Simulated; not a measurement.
**A relaxation, step by step**

CH5AlO2S, singlet, PBE0-D4/def2-TZVP. Settings:

```yaml
hamiltonian: {xc: pbe0, dispersion: d4}
relax: {f_tol: 0.005, max_steps: 200}
```

Start, a step off a saddle point along its unstable mode:

```
10
angstrom
Al -1.2072 -0.4148 0.7949
O -0.1594 0.4061 -0.5670
C 1.2471 0.5218 -0.8635
S -2.1113 1.3704 1.2205
H -0.5364 1.1692 -0.2880
O -0.7911 -2.0527 0.9371
H 1.7594 1.0458 -0.0580
H 1.3631 1.0536 -1.8044
H 1.6489 -0.4864 -0.9625
H -1.2130 -2.6129 1.5910
```

```tsv
step	energy less the last (meV)	largest force component (eV/Å)
1	438.3	5.250
2	98.4	0.979
3	62.6	0.197
4	48.0	0.455
5	30.6	0.562
6	21.5	0.383
7	7.2	0.082
8	4.7	0.083
9	2.7	0.062
10	2.0	0.063
11	1.2	0.074
12	0.8	0.066
13	0.7	0.078
14	0.4	0.053
15	0.2	0.014
16	0.1	0.013
17	0.1	0.028
18	0.0	0.009
19	0.0	0.008
20	0.0	0.013
21	0.0	0.008
22	0.0	0.007
23	0.0	0.006
24	0.0	0.004
25	0.0	0.004
```

Step 4, positions (Å) and forces (eV/Å):

```tsv
atom	x	y	z	Fx	Fy	Fz
Al1	-1.243	-0.322	0.813	0.081	-0.039	-0.064
O2	-0.175	0.447	-0.571	-0.182	0.455	0.151
C3	1.237	0.435	-0.837	0.011	-0.054	0.003
S4	-2.327	1.305	1.387	-0.038	-0.006	0.027
H5	-0.542	1.357	-0.398	0.192	-0.402	-0.138
O6	-0.673	-1.917	0.853	-0.052	0.029	0.060
H7	1.777	0.958	-0.045	-0.016	-0.027	-0.013
H8	1.421	0.911	-1.800	-0.013	-0.028	0.025
H9	1.544	-0.610	-0.871	-0.034	0.046	0.009
H10	-1.019	-2.563	1.470	0.051	0.026	-0.059
```

Step 9, positions (Å) and forces (eV/Å):

```csv
atom,x,y,z,Fx,Fy,Fz
Al1,-1.303,-0.226,0.820,-0.011,0.032,-0.030
O2,-0.138,0.638,-0.411,0.059,0.002,0.024
C3,1.214,0.341,-0.807,-0.006,0.062,-0.001
S4,-2.708,1.099,1.443,0.027,-0.013,-0.010
H5,-0.360,1.580,-0.423,-0.015,-0.021,0.006
O6,-0.504,-1.726,0.783,-0.011,-0.021,0.020
H7,1.919,0.849,-0.145,-0.052,-0.033,-0.040
H8,1.362,0.656,-1.841,-0.013,-0.020,0.044
H9,1.321,-0.736,-0.716,0.006,-0.010,0.007
H10,-0.803,-2.475,1.297,0.016,0.023,-0.020
```

Step 24, positions (Å) and forces (eV/Å):

```
atom       x       y       z      Fx      Fy      Fz
 Al1  -1.316  -0.225   0.823   0.001   0.004  -0.001
  O2  -0.041   0.699  -0.226   0.004  -0.001  -0.002
  C3   1.224   0.342  -0.805  -0.004   0.001   0.002
  S4  -2.805   1.047   1.348   0.001   0.000  -0.001
  H5  -0.294   1.627  -0.324  -0.002  -0.001   0.001
  O6  -0.503  -1.718   0.781   0.000  -0.002   0.000
  H7   2.019   0.924  -0.339   0.000   0.000   0.000
  H8   1.196   0.517  -1.881   0.000   0.000   0.000
  H9   1.357  -0.716  -0.596   0.000   0.000   0.000
 H10  -0.839  -2.498   1.219   0.000   0.001   0.000
```

Last step (25):

Al1  (-1.316, -0.225, 0.823)
O2  (-0.038, 0.701, -0.221)
C3  (1.225, 0.342, -0.805)
S4  (-2.806, 1.046, 1.345)
H5  (-0.292, 1.628, -0.321)
O6  (-0.502, -1.718, 0.781)
H7  (2.021, 0.926, -0.344)
H8  (1.191, 0.514, -1.881)
H9  (1.358, -0.715, -0.594)
H10  (-0.840, -2.498, 1.217)
(Å)

The run took about 2.9 min on 4 CPU threads of an Intel Xeon (shared host).
